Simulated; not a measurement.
Cd+, 47 electrons, occupied as [Kr] 4d10 5s0.5 6s0.5 (fractional occupations, a model configuration).

Method: Dirac Kohn-Sham, PW91, spin-unpolarised, spherical densities, finite nucleus; Fermi nuclear charge, rms radius 4.6087 fm; computed with a radial shooting solver on a logarithmic mesh with Libxc functionals.

Energy parts (eV):
total: -152281.491
kinetic: 159676.291
electron-nucleus: -368916.693
Hartree: 61184.014
exchange-correlation: -4225.104

Orbitals (lengths in bohr, moments of r in powers of bohr; r(max) is where P^2 peaks):
| orbital | occ. | eigenvalue (eV) | r(max) | small-component weight |
|---|---|---|---|---|
| 1s1/2 | 2 | -26522.94 | 0.01968 | 3.10e-02 |
| 2s1/2 | 2 | -3946.298 | 0.1114 | 6.51e-03 |
| 2p1/2 | 2 | -3675.014 | 0.08595 | 6.53e-03 |
| 2p3/2 | 4 | -3482.465 | 0.09030 | 6.25e-03 |
| 3s1/2 | 2 | -744.7246 | 0.3240 | 1.85e-03 |
| 3p1/2 | 2 | -635.9529 | 0.3104 | 1.79e-03 |
| 3p3/2 | 4 | -601.5693 | 0.3204 | 1.72e-03 |
| 3d3/2 | 4 | -408.9290 | 0.2641 | 1.60e-03 |
| 3d5/2 | 6 | -401.9422 | 0.2670 | 1.58e-03 |
| 4s1/2 | 2 | -117.3001 | 0.7957 | 4.77e-04 |
| 4p1/2 | 2 | -82.4351 | 0.8288 | 4.18e-04 |
| 4p3/2 | 4 | -76.6033 | 0.8537 | 3.96e-04 |
| 4d3/2 | 4 | -23.5078 | 0.9743 | 2.48e-04 |
| 4d5/2 | 6 | -22.7966 | 0.9851 | 2.42e-04 |
| 5s1/2 | 0.5 | -14.9369 | 2.192 | 6.01e-05 |
| 5p1/2 | 0 | -9.1317 | 2.669 | 3.69e-05 |
| 5p3/2 | 0 | -8.7526 | 2.770 | 3.44e-05 |
| 5d3/2 | 0 | -3.5904 | 5.662 | 9.54e-06 |
| 5d5/2 | 0 | -3.5735 | 5.700 | 9.53e-06 |
| 6s1/2 | 0.5 | -4.6993 | 6.168 | 1.16e-05 |

The highest occupied level is 6s1/2 at -4.699 eV. The configuration is held as typed, so some empty levels lie below it. The density falls to 0.001 e/bohr^3 at r = 3.61 bohr.

The calculation behind this took 0.17 s on one thread (processor not recorded).
